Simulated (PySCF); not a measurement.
Compound: C7H6.
Atom-mapped SMILES: `[CH:1]#[C:2][C:3]#[C:4]/[CH:5]=[CH:6]/[CH3:7]` (hydrogens: H8 on C1; H9 on C5; H10 on C6; H11, H12, H13 on C7)

Computed, not measured: PBE/cc-pVDZ geometry optimisation, gas phase in PySCF 2.14.0.

(1) Give the optimised bond lengths and angles.

Answers

(1) 
```
                  bond  length (pm)   order
                 C1≡C2        123.3  triple
                 C2–C3        136.3  single
                 C3≡C4        124.0  triple
                 C4–C5        141.3  single
                 C5=C6        136.1  double
                 C6–C7        149.4  single
                 C1–H8        107.9  single
                 C5–H9        110.6  single
                C6–H10        110.3  single
C7–H11, C7–H12, C7–H13        111.1  single
```

Bonds in one row agree within 1 pm and their mean is given. Orders are formal, as drawn. A selection of angles:
```
     angle  degrees
  C2–C1–H8    180.0
  C1–C2–C3    180.0
  C2–C3–C4    179.5
  C3–C4–C5    178.4
  C4–C5–C6    124.5
  C4–C5–H9    116.5
  C6–C5–H9    119.0
  C5–C6–C7    124.6
 C5–C6–H10    118.1
 C7–C6–H10    117.3
 C6–C7–H11    111.0
H11–C7–H12    105.8
H11–C7–H13    108.3
```

Torsions: C4–C5–C6–C7 180° (antiperiplanar).

The 7 heavy atoms lie in one plane (0.001 Å rms). Of the pairs four or more bonds apart, H9···H13 is among the closest relative to their van der Waals radii: 2.44 Å, 102 % of the sum of Bondi's values. The 6 C–C bonds span 1.233 Å (C1≡C2, drawn triple) to 1.494 Å (C6–C7, drawn single), a spread of 0.261 Å.

Point group: Cs (tolerance 0.08 Å). No frequency check.

Run time: the PBE/cc-pVDZ geometry optimisation behind this (13 atoms in its input) took 39 s of wall time on one thread of Arm Neoverse V1, with a peak memory of 0.48 GiB. The host was shared with other jobs.
